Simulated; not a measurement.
Reactions of C₂H₄OZn, SMILES `O=C[CH2][ZnH]`.

Isolated molecules relaxed with PBE0-D4/def2-TZVP; ΔE leaves out vibrations. CCSD(T)/CBS is the MP2 limit (def2-TZVPP, def2-QZVPP) plus CCSD(T) − MP2 in def2-TZVPP, frozen cores. This one scheme is used for every species, atoms too. DFT in def2-TZVPP. No spin–orbit coupling; open shells (•) take unrestricted orbitals. Spin–orbit coupling would lower the free atoms: a little for C, O. For Ga outer-core shells are correlated without core-valence functions, so the limit isn't a true one: a few kJ/mol of doubt a bond, and 10 to 20 or more in all where bonds break to atoms. Scalar relativity is left out up to krypton. One conformer a species, not always the lowest.

```
                                                           reaction  CCSD(T)/CBS(def2) (eV)
`O=C[CH2][ZnH]` + `[SiH3][SiH3]` → `O=C[SiH2][SiH3]` + `[CH3][ZnH]`                    0.30
                     `O=C[CH2][ZnH]` → 2 C• + 4 H• + O• + Zn (atom)                       ?
         `O=C[CH2][ZnH]` + `B[SiH2]O` → `O[SiH2][BH][ZnH]` + `CC=O`                    0.05
         `O=C[CH2][ZnH]` + `COC(C)Cl` → `C[CH](Cl)[ZnH]` + `COCC=O`                    0.71
                  `O=C[CH2][ZnH]` + `OCS` → `O=COCS` + `[CH3][ZnH]`                   -0.38
                    `O=C[CH2][ZnH]` + `OCF` → `FC[O][ZnH]` + `CC=O`                   -0.68
          `O=C[CH2][ZnH]` + `O[SiH2]F` → `F[SiH2][O][ZnH]` + `CC=O`                   -0.87
              `O=C[CH2][ZnH]` + `OC(F)F` → `FC(F)[O][ZnH]` + `CC=O`                   -0.79
         `O=C[CH2][ZnH]` + `C[SiH2]N` → `C[SiH2][NH][ZnH]` + `CC=O`                       ?
         `O=C[CH2][ZnH]` + `[SH][GaH2]` → `[ZnH][S][GaH2]` + `CC=O`                       ?
```

(1) Fill in the missing values. (An estimate is asked.)

Largest T1 diagnostic: 0.017, for Zn (atom).

## Answers

(1) The calculation gave: `O=C[CH2][ZnH]` → 2 C• + 4 H• + O• + Zn (atom): +28.97 eV; `O=C[CH2][ZnH]` + `C[SiH2]N` → `C[SiH2][NH][ZnH]` + `CC=O`: -0.43 eV; `O=C[CH2][ZnH]` + `[SH][GaH2]` → `[ZnH][S][GaH2]` + `CC=O`: -1.14 eV.

Wall-clock times of runs on species here (5 to 12 atoms): PBE0-D4/def2-TZVPP single point (22 runs), 0.75 to 4.7 s each; MP2/def2-QZVPP single point (12 runs), 4.3 to 41 s each; CCSD(T)/def2-TZVPP single point (13 runs), 6.5 s to 3.9 min each; PBE0-D4/def2-TZVP relaxation (22 runs), 3.7 to 76 s each; PBE0-D4/def2-TZVP vibrational analysis (18 runs), 20 s to 3 min each. They ran on 2 to 4 threads of various AMD EPYC, Arm Neoverse and Intel Xeon processors (where recorded). Some hosts were shared, so the times are rough. The program was a development build.
